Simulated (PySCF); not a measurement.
## `N#C[C@H]1C[C@@H](F)CCO1`, C₆H₈FNO

Cartesian coordinates in Å; atom numbers follow the order of the lines, from 1:
```xyz
17

N     3.6641    0.3311    0.8152
C     2.6003    0.3492    0.4021
C     1.2508    0.3282   -0.1352
C     0.6248   -1.0572    0.1083
C    -0.8120   -1.0380   -0.4052
F    -1.4230   -2.2371   -0.0986
C    -1.5795    0.1139    0.2351
C    -0.8160    1.4157   -0.0148
O     0.5010    1.3551    0.4784
H     1.3173    0.5128   -1.2256
H     1.2072   -1.8289   -0.3967
H     0.6170   -1.2684    1.1800
H    -0.8338   -0.9642   -1.5021
H    -2.5851    0.1804   -0.1797
H    -1.6544   -0.0671    1.3089
H    -0.8025    1.6385   -1.0937
H    -1.2833    2.2480    0.5136
```

Method used: TDDFT B3LYP/def2-SVPD circular dichroism and optical rotation, one conformer, gas phase in PySCF 2.14.0. Geometry: GFN2-xTB.

**Question.** Draw the ECD and absorption spectra from the lowest 8 states, each a Gaussian of half-width 0.25 eV at 1/e height.

**Answer.** 
| E (eV) | λ (nm) | Δε (L mol⁻¹ cm⁻¹) | ε (L mol⁻¹ cm⁻¹) |
| --- | --- | --- | --- |
| 6.31 | 197 | -0.02 | 3.16 |
| 6.41 | 194 | -0.07 | 13.3 |
| 6.51 | 191 | -0.20 | 40.8 |
| 6.61 | 188 | -0.44 | 91 |
| 6.71 | 185 | -0.70 | 148 |
| 6.81 | 182 | -0.74 | 182 |
| 6.91 | 180 | -0.17 | 197 |
| 7.01 | 177 | +1.62 | 281 |
| 7.11 | 174 | +5.47 | 569 |
| 7.21 | 172 | +11.13 | 1090 |
| 7.31 | 170 | +15.54 | 1610 |
| 7.41 | 167 | +14.16 | 1860 |
| 7.51 | 165 | +5.61 | 1790 |
| 7.61 | 163 | -6.25 | 1710 |
| 7.71 | 161 | -15.45 | 1890 |
| 7.81 | 159 | -18.34 | 2360 |
| 7.91 | 157 | -15.79 | 3030 |
| 8.01 | 155 | -12.89 | 3710 |

Δε uses R in velocity form, ε uses f in length form. Only the states computed contribute, so the short-wavelength end is incomplete.

Time and hardware: the PySCF run behind this (17 atoms in its input) needed 75 s of wall time on one thread of Intel Xeon Platinum 8559C, with a peak memory of 1 GiB. The host was shared with other jobs.
